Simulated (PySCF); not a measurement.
C3H13NSi2, SMILES C[Si](C)(C)[SiH2]N (GFN2-xTB optimised geometry):

```
19

C      1.574     0.273     0.000
Si    -0.339     0.273     0.000
C     -0.903    -0.482     1.669
C     -0.897     2.103     0.000
Si    -1.208    -0.853    -1.834
N     -1.487    -2.483    -1.331
H      1.967    -0.739     0.028
H      1.964     0.749    -0.895
H      1.979     0.807     0.856
H     -0.499     0.065     2.516
H     -1.986    -0.473     1.763
H     -0.575    -1.514     1.762
H     -0.574     2.609    -0.905
H     -0.484     2.649     0.844
H     -1.979     2.190     0.053
H     -0.304    -1.017    -2.981
H     -2.416    -0.202    -2.389
H     -1.788    -3.158    -2.015
H     -1.970    -2.649    -0.463
```

Calculation: CAM-B3LYP/def2-SVP in PySCF.

What are the frontier orbital energies and the dipole moment?

HOMO-2 -9.70 eV, HOMO-1 -9.09 eV, HOMO -8.23 eV, LUMO 1.38 eV, LUMO+1 2.22 eV; dipole moment 1.04 D.

On the same geometry PBE/def2-SVP in PySCF 2.14.0 gives HOMO-2 -7.01 eV, HOMO-1 -6.53 eV, HOMO -5.41 eV, LUMO -0.51 eV, LUMO+1 0.28 eV; dipole moment 1.10 D.

Meta-Löwdin charges at CAM-B3LYP/def2-SVP: C1 -0.53, Si2 0.68, C3 -0.53, C4 -0.54, Si5 0.51, N6 -0.68, H7 0.11, H8 0.11, H9 0.10, H10 0.11, H11 0.10, H12 0.11, H13 0.10, H14 0.10, H15 0.10, H16 -0.12, H17 -0.15, H18 0.21, H19 0.20.
